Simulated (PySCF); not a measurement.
PySCF input for B(AsH2)(Me)2 (C₂H₈AsB), SMILES CB(C)[AsH2], M06-2X/def2-TZVP. Geometry optimised at PBE0-D3(BJ)/def2-SVP. This is a generated structure with no PubChem entry under its InChIKey; it may be hypothetical.

```python
import numpy as np
from pyscf import gto, scf, dft, lo
from pyscf.data import radii
from pyscf.prop.polarizability import rks as pol

mol = gto.M(
    atom='''
    B     0.72042096    0.60937795   -0.22221473
    As   -0.78088300   -0.66511254    0.26733498
    H    -0.29591451   -1.86420826   -0.52968957
    H    -1.78987136   -0.19879887   -0.76885845
    C     0.37909795    2.08904976   -0.61290417
    H     1.15152837    2.81179699   -0.30352917
    H    -0.61069469    2.44638794   -0.29308961
    H     0.37178304    2.10371321   -1.72095919
    C     2.21043821    0.14408196   -0.07188266
    H     2.86752042    0.62587765   -0.81490289
    H     2.38150549   -0.94162551   -0.08322068
    H     2.55396043    0.51989066    0.91199000
    ''',
    basis='def2-TZVP',
    charge=0,
    spin=0,
    max_memory=1600,
    verbose=4,
)
mf = dft.RKS(mol, xc='m06-2x').density_fit(auxbasis='def2-universal-jkfit')
mf.grids.level = 4
mf.conv_tol = 1e-10
mf.max_cycle = 100
mf.kernel()
mf.analyze()

dm = mf.make_rdm1()
dma, dmb = (dm[0], dm[1]) if dm.ndim == 3 else (dm / 2, dm / 2)
S, Zs, sl = mol.intor('int1e_ovlp'), mol.atom_charges(), mol.aoslice_by_atom()[:, 2:]
def atom_sum(d, blocks=sl):
    return np.array([d[p0:p1].sum() for p0, p1 in blocks])
pop = {'Mulliken': (atom_sum(np.diag(dma @ S)), atom_sum(np.diag(dmb @ S)))}
for name, c in (('lowdin', lo.orth_ao(mol, 'lowdin', pre_orth_ao=None)), ('meta_lowdin', lo.orth_ao(mol, 'meta_lowdin'))):
    c = S @ c
    pop[name] = (atom_sum(np.diag(c.T @ dma @ c)), atom_sum(np.diag(c.T @ dmb @ c)))
orbo = mf.mo_coeff[:, mf.mo_occ > 0]
c = S @ lo.vec_lowdin(lo.iao.iao(mol, orbo), S)
ref = lo.iao.reference_mol(mol).aoslice_by_atom()[:, 2:]
pop['IAO'] = (atom_sum(np.diag(c.T @ dma @ c), ref), atom_sum(np.diag(c.T @ dmb @ c), ref))
for name, (a, b) in pop.items():
    print(name, 'charges', (Zs - a - b).round(4), 'spin', (a - b).round(4))
PS, RS = (dma + dmb) @ S, (dma - dmb) @ S
mayer = np.array([[(PS[a:b, c:d] * PS[c:d, a:b].T + RS[a:b, c:d] * RS[c:d, a:b].T).sum() for c, d in sl] for a, b in sl])
c = S @ lo.orth_ao(mol, 'lowdin', pre_orth_ao=None)
wa, wb = c.T @ dma @ c, c.T @ dmb @ c
wiberg = np.array([[2 * (wa[a:b, e:f]**2 + wb[a:b, e:f]**2).sum() for e, f in sl] for a, b in sl])
for i in range(mol.natm):
    for j in range(i):
        if max(mayer[i, j], wiberg[i, j]) > 0.1:
            print(f'bond order {mol.atom_symbol(j)}{j + 1}-{mol.atom_symbol(i)}{i + 1}: Mayer {mayer[i, j]:.3f}, Wiberg (Lowdin) {wiberg[i, j]:.3f}')
# multipoles about the centre of nuclear charge
Zn = np.array([gto.charge(mol.atom_pure_symbol(i)) for i in range(mol.natm)])
O = Zn @ mol.atom_coords() / Zn.sum()
R = mol.atom_coords() - O
with mol.with_common_orig(O):
    r, rr = mol.intor('int1e_r'), mol.intor('int1e_rr').reshape(3, 3, mol.nao, mol.nao)
dip = (Zs @ R - np.einsum('xij,ij->x', r, dma + dmb)) * 2.541746473
q2 = np.einsum('a,ax,ay->xy', Zs, R, R) - np.einsum('xyij,ij->xy', rr, dma + dmb)
quad = (1.5 * q2 - 0.5 * np.trace(q2) * np.eye(3)) * 1.3450342
print('dipole / D', dip.round(4), 'traceless quadrupole (Buckingham) / D A', quad.round(4))
# charges fitted to the electrostatic potential on shells of 1.4 to 2.0 van der Waals radii
rv = radii.VDW[Zn]
leb = dft.LebedevGrid.MakeAngularGrid(50)[:, :3]
pts = np.vstack([p for s in (1.4, 1.6, 1.8, 2.0) for i in range(mol.natm) for p in [mol.atom_coord(i) + s * rv[i] * leb]
                 for p in [p[(np.linalg.norm(p[:, None] - mol.atom_coords(), axis=2) >= s * rv - 1e-6).all(1)]]])
A = 1 / np.linalg.norm(pts[:, None] - mol.atom_coords(), axis=2)
V = A @ Zs - np.hstack([np.einsum('gij,ij->g', mol.intor('int1e_grids', grids=p), dma + dmb) for p in np.array_split(pts, 40)])
n = mol.natm
esp = np.linalg.solve(np.block([[A.T @ A, np.ones((n, 1))], [np.ones((1, n)), np.zeros((1, 1))]]), np.r_[A.T @ V, mol.charge])[:n]
print('ESP charges', esp.round(4))
p = pol.Polarizability(mf)
p.max_cycle_cphf = 60
try:
    alpha = p.polarizability()
except RuntimeError as err:
    print('polarisability failed:', err)
```

Log of the run:

```
[...]
MO #123 energy= 2.10200664550742   occ= 0
MO #124 energy= 2.11032949699299   occ= 0
MO #125 energy= 2.12656379039862   occ= 0
MO #126 energy= 2.13750313270186   occ= 0
MO #127 energy= 2.15008801730522   occ= 0
MO #128 energy= 2.18009252175618   occ= 0
MO #129 energy= 2.22420917811708   occ= 0
MO #130 energy= 2.25549562494134   occ= 0
MO #131 energy= 2.29599460693277   occ= 0
MO #132 energy= 2.30593710243089   occ= 0
MO #133 energy= 2.35538629926725   occ= 0
MO #134 energy= 2.37639973373643   occ= 0
MO #135 energy= 2.39140592506014   occ= 0
MO #136 energy= 2.40342043818167   occ= 0
MO #137 energy= 2.41817965344077   occ= 0
MO #138 energy= 2.45920344662807   occ= 0
MO #139 energy= 2.49138052609435   occ= 0
MO #140 energy= 2.52083932662691   occ= 0
MO #141 energy= 2.53338176603263   occ= 0
MO #142 energy= 2.54231271445095   occ= 0
MO #143 energy= 2.59017217830404   occ= 0
MO #144 energy= 2.61698502792949   occ= 0
MO #145 energy= 2.63721145097381   occ= 0
MO #146 energy= 2.65225028880527   occ= 0
MO #147 energy= 2.67263007746326   occ= 0
MO #148 energy= 2.75914182776069   occ= 0
MO #149 energy= 2.82352678654874   occ= 0
MO #150 energy= 2.84622874739635   occ= 0
MO #151 energy= 2.87653360852738   occ= 0
MO #152 energy= 2.92304812187845   occ= 0
MO #153 energy= 2.95888015002322   occ= 0
MO #154 energy= 2.9974536960705    occ= 0
MO #155 energy= 3.05492512953858   occ= 0
MO #156 energy= 3.07272234379798   occ= 0
MO #157 energy= 3.18041345703213   occ= 0
MO #158 energy= 3.20812464495252   occ= 0
MO #159 energy= 3.21900645152249   occ= 0
MO #160 energy= 3.25627640021884   occ= 0
MO #161 energy= 3.28166628805131   occ= 0
MO #162 energy= 3.30496450458921   occ= 0
MO #163 energy= 3.34112993564828   occ= 0
MO #164 energy= 3.34655958146865   occ= 0
MO #165 energy= 3.39784895245332   occ= 0
MO #166 energy= 3.46153497877051   occ= 0
MO #167 energy= 3.48540480517917   occ= 0
MO #168 energy= 3.54380375837215   occ= 0
MO #169 energy= 3.55072867995589   occ= 0
MO #170 energy= 3.55746189305928   occ= 0
MO #171 energy= 3.58260479726958   occ= 0
MO #172 energy= 3.62026795061605   occ= 0
MO #173 energy= 3.6793483642234    occ= 0
MO #174 energy= 3.71721123187178   occ= 0
MO #175 energy= 3.73558111224801   occ= 0
MO #176 energy= 3.75906912848848   occ= 0
MO #177 energy= 3.77146654160667   occ= 0
MO #178 energy= 3.84587993656367   occ= 0
MO #179 energy= 3.92693966442181   occ= 0
MO #180 energy= 4.26637265900835   occ= 0
MO #181 energy= 4.28352723221518   occ= 0
MO #182 energy= 4.29302362636411   occ= 0
MO #183 energy= 4.33412072517062   occ= 0
MO #184 energy= 4.40651500626188   occ= 0
MO #185 energy= 4.4279164373857    occ= 0
MO #186 energy= 6.36958332020867   occ= 0
MO #187 energy= 14.787062111242    occ= 0
MO #188 energy= 22.3540503268188   occ= 0
MO #189 energy= 22.4757781481362   occ= 0
 ** Mulliken pop on meta-lowdin orthogonal AOs  **
 ** Mulliken pop  **
pop of  0 B 1s            1.99979
pop of  0 B 2s            0.86468
pop of  0 B 3s            0.00247
pop of  0 B 4s            0.00018
pop of  0 B 5s            0.00025
pop of  0 B 2px           0.87435
pop of  0 B 2py           0.84019
pop of  0 B 2pz           0.27219
pop of  0 B 3px           0.00412
pop of  0 B 3py           0.00393
pop of  0 B 3pz           0.00238
pop of  0 B 4px           0.00059
pop of  0 B 4py           0.00053
pop of  0 B 4pz           0.00025
pop of  0 B 3dxy          0.00180
pop of  0 B 3dyz          0.00085
pop of  0 B 3dz^2         0.00130
pop of  0 B 3dxz          0.00103
pop of  0 B 3dx2-y2       0.00091
pop of  0 B 4dxy          0.00027
pop of  0 B 4dyz          0.00015
pop of  0 B 4dz^2         0.00004
pop of  0 B 4dxz          0.00014
pop of  0 B 4dx2-y2       0.00023
pop of  0 B 4f-3          0.00048
pop of  0 B 4f-2          0.00020
pop of  0 B 4f-1          0.00016
pop of  0 B 4f+0          0.00018
pop of  0 B 4f+1          0.00019
pop of  0 B 4f+2          0.00014
pop of  0 B 4f+3          0.00025
pop of  1 As 1s           1.99997
pop of  1 As 2s           1.99961
pop of  1 As 3s           1.99859
pop of  1 As 4s           1.51315
pop of  1 As 5s           0.00197
pop of  1 As 6s           0.00231
pop of  1 As 2px          1.99997
pop of  1 As 2py          1.99997
pop of  1 As 2pz          1.99998
pop of  1 As 3px          1.99984
pop of  1 As 3py          1.99984
pop of  1 As 3pz          1.99986
pop of  1 As 4px          1.01948
pop of  1 As 4py          0.96501
pop of  1 As 4pz          1.41987
pop of  1 As 5px          0.00698
pop of  1 As 5py          0.00779
pop of  1 As 5pz          0.00237
pop of  1 As 6px          0.00169
pop of  1 As 6py          0.00179
pop of  1 As 6pz          0.00053
pop of  1 As 3dxy         1.99989
pop of  1 As 3dyz         1.99989
pop of  1 As 3dz^2        1.99994
pop of  1 As 3dxz         1.99989
pop of  1 As 3dx2-y2      1.99990
pop of  1 As 4dxy         0.00312
pop of  1 As 4dyz         0.00468
pop of  1 As 4dz^2        0.00243
pop of  1 As 4dxz         0.00532
pop of  1 As 4dx2-y2      0.00077
pop of  1 As 5dxy         0.00018
pop of  1 As 5dyz         0.00026
pop of  1 As 5dz^2        0.00008
pop of  1 As 5dxz         0.00033
pop of  1 As 5dx2-y2      0.00074
pop of  1 As 6dxy         0.00007
pop of  1 As 6dyz         0.00004
pop of  1 As 6dz^2        0.00005
pop of  1 As 6dxz         0.00005
pop of  1 As 6dx2-y2      0.00004
pop of  1 As 4f-3         0.00025
pop of  1 As 4f-2         0.00015
pop of  1 As 4f-1         0.00004
pop of  1 As 4f+0         0.00037
pop of  1 As 4f+1         0.00022
pop of  1 As 4f+2         0.00002
pop of  1 As 4f+3         0.00017
pop of  2 H 1s            1.00324
pop of  2 H 2s            0.00354
pop of  2 H 3s            0.00063
pop of  2 H 2px           0.00042
pop of  2 H 2py           0.00202
pop of  2 H 2pz           0.00124
pop of  3 H 1s            1.00447
pop of  3 H 2s            0.00351
pop of  3 H 3s            0.00063
pop of  3 H 2px           0.00146
pop of  3 H 2py           0.00034
pop of  3 H 2pz           0.00186
pop of  4 C 1s            1.99995
pop of  4 C 2s            1.02576
pop of  4 C 3s            0.00167
pop of  4 C 4s            0.00100
pop of  4 C 5s            0.00001
pop of  4 C 2px           1.12302
pop of  4 C 2py           1.16877
pop of  4 C 2pz           1.11651
pop of  4 C 3px           0.00192
pop of  4 C 3py           0.00151
pop of  4 C 3pz           0.00101
pop of  4 C 4px           0.00030
pop of  4 C 4py           0.00034
pop of  4 C 4pz           0.00018
pop of  4 C 3dxy          0.00075
pop of  4 C 3dyz          0.00013
pop of  4 C 3dz^2         0.00114
pop of  4 C 3dxz          0.00030
pop of  4 C 3dx2-y2       0.00079
pop of  4 C 4dxy          0.00048
pop of  4 C 4dyz          0.00008
pop of  4 C 4dz^2         0.00022
pop of  4 C 4dxz          0.00005
pop of  4 C 4dx2-y2       0.00013
pop of  4 C 4f-3          0.00057
pop of  4 C 4f-2          0.00004
pop of  4 C 4f-1          0.00002
pop of  4 C 4f+0          0.00088
pop of  4 C 4f+1          0.00002
pop of  4 C 4f+2          0.00002
pop of  4 C 4f+3          0.00032
pop of  5 H 1s            0.87506
pop of  5 H 2s            0.00388
pop of  5 H 3s            0.00225
pop of  5 H 2px           0.00029
pop of  5 H 2py           0.00032
pop of  5 H 2pz           0.00008
pop of  6 H 1s            0.87540
pop of  6 H 2s            0.00369
pop of  6 H 3s            0.00224
pop of  6 H 2px           0.00050
pop of  6 H 2py           0.00012
pop of  6 H 2pz           0.00008
pop of  7 H 1s            0.85341
pop of  7 H 2s            0.00363
pop of  7 H 3s            0.00219
pop of  7 H 2px           0.00004
pop of  7 H 2py           0.00008
pop of  7 H 2pz           0.00062
pop of  8 C 1s            1.99995
pop of  8 C 2s            1.02548
pop of  8 C 3s            0.00168
pop of  8 C 4s            0.00100
pop of  8 C 5s            0.00001
pop of  8 C 2px           1.17617
pop of  8 C 2py           1.12241
pop of  8 C 2pz           1.11063
pop of  8 C 3px           0.00163
pop of  8 C 3py           0.00197
pop of  8 C 3pz           0.00109
pop of  8 C 4px           0.00043
pop of  8 C 4py           0.00029
pop of  8 C 4pz           0.00013
pop of  8 C 3dxy          0.00043
pop of  8 C 3dyz          0.00078
pop of  8 C 3dz^2         0.00078
pop of  8 C 3dxz          0.00030
pop of  8 C 3dx2-y2       0.00083
pop of  8 C 4dxy          0.00027
pop of  8 C 4dyz          0.00005
pop of  8 C 4dz^2         0.00015
pop of  8 C 4dxz          0.00024
pop of  8 C 4dx2-y2       0.00024
pop of  8 C 4f-3          0.00055
pop of  8 C 4f-2          0.00004
pop of  8 C 4f-1          0.00045
pop of  8 C 4f+0          0.00014
pop of  8 C 4f+1          0.00044
pop of  8 C 4f+2          0.00004
pop of  8 C 4f+3          0.00021
pop of  9 H 1s            0.87041
pop of  9 H 2s            0.00373
pop of  9 H 3s            0.00222
pop of  9 H 2px           0.00030
pop of  9 H 2py           0.00011
pop of  9 H 2pz           0.00029
pop of  10 H 1s           0.87775
pop of  10 H 2s           0.00366
pop of  10 H 3s           0.00224
pop of  10 H 2px          0.00006
pop of  10 H 2py          0.00061
pop of  10 H 2pz          0.00002
pop of  11 H 1s           0.85450
pop of  11 H 2s           0.00360
pop of  11 H 3s           0.00222
pop of  11 H 2px          0.00019
pop of  11 H 2py          0.00008
pop of  11 H 2pz          0.00048
 [note: PySCF takes these on meta-Lowdin orbitals]
 ** Mulliken atomic charges  **
charge of    0B =      0.12578
charge of    1As =      0.04057
charge of    2H =     -0.01109
charge of    3H =     -0.01228
charge of    4C =     -0.44785
charge of    5H =      0.11813
charge of    6H =      0.11797
charge of    7H =      0.14002
charge of    8C =     -0.44879
charge of    9H =      0.12295
charge of   10H =      0.11566
charge of   11H =      0.13893
Dipole moment(X, Y, Z, Debye):  0.89270,  0.72077, -0.63110
Mulliken charges [ 0.1765 -0.2486  0.0589  0.0574 -0.4779  0.1446  0.1478  0.162  -0.4702
  0.1479  0.1423  0.1594] spin [0. 0. 0. 0. 0. 0. 0. 0. 0. 0. 0. 0.]
lowdin charges [-0.7581  0.4248 -0.0026 -0.0025 -0.2846  0.145   0.1407  0.1678 -0.2839
  0.1493  0.138   0.1661] spin [0. 0. 0. 0. 0. 0. 0. 0. 0. 0. 0. 0.]
meta_lowdin charges [ 0.1258  0.0406 -0.0111 -0.0123 -0.4479  0.1181  0.118   0.14   -0.4488
  0.1229  0.1157  0.1389] spin [0. 0. 0. 0. 0. 0. 0. 0. 0. 0. 0. 0.]
IAO charges [ 0.1596  0.1122 -0.0346 -0.0359 -0.5646  0.1474  0.1471  0.1691 -0.5652
  0.1521  0.1448  0.168 ] spin [0. 0. 0. 0. 0. 0. 0. 0. 0. 0. 0. 0.]
bond order B1-As2: Mayer 1.129, Wiberg (Lowdin) 1.484
bond order B1-H3: Mayer 0.016, Wiberg (Lowdin) 0.103
bond order As2-H3: Mayer 0.953, Wiberg (Lowdin) 0.938
bond order B1-H4: Mayer 0.012, Wiberg (Lowdin) 0.102
bond order As2-H4: Mayer 0.955, Wiberg (Lowdin) 0.937
bond order B1-C5: Mayer 1.013, Wiberg (Lowdin) 1.361
bond order As2-C5: Mayer -0.012, Wiberg (Lowdin) 0.125
bond order B1-H6: Mayer -0.001, Wiberg (Lowdin) 0.120
bond order C5-H6: Mayer 0.955, Wiberg (Lowdin) 0.860
bond order B1-H7: Mayer -0.004, Wiberg (Lowdin) 0.116
bond order C5-H7: Mayer 0.963, Wiberg (Lowdin) 0.870
bond order B1-H8: Mayer 0.041, Wiberg (Lowdin) 0.147
bond order C5-H8: Mayer 0.921, Wiberg (Lowdin) 0.828
bond order B1-C9: Mayer 1.013, Wiberg (Lowdin) 1.361
bond order As2-C9: Mayer -0.018, Wiberg (Lowdin) 0.121
bond order C5-C9: Mayer -0.015, Wiberg (Lowdin) 0.129
bond order B1-H10: Mayer 0.005, Wiberg (Lowdin) 0.125
bond order C9-H10: Mayer 0.952, Wiberg (Lowdin) 0.854
bond order B1-H11: Mayer -0.006, Wiberg (Lowdin) 0.113
bond order C9-H11: Mayer 0.967, Wiberg (Lowdin) 0.874
bond order B1-H12: Mayer 0.039, Wiberg (Lowdin) 0.145
bond order C9-H12: Mayer 0.921, Wiberg (Lowdin) 0.831
dipole / D [ 0.8927  0.7208 -0.6311] traceless quadrupole (Buckingham) / D A [[ 0.0724 -0.4576  1.4574]
 [-0.4576  0.4308  0.88  ]
 [ 1.4574  0.88   -0.5032]]
ESP charges [ 0.669  -0.2799  0.0473  0.0402 -0.8446  0.2077  0.2162  0.1856 -0.9027
  0.2138  0.219   0.2283]
Isotropic polarizability 71.0313620426
Polarizability anisotropy 17.2250124137
 [note: both in bohr^3; PySCF takes this anisotropy from the diagonal elements only, so it depends on the axes; the full anisotropy is larger, as it includes xy = 6.86, xz = -1.27 and yz = -4.56]
```

Self-consistency was reached.

Cost: roughly 4 core-minutes.
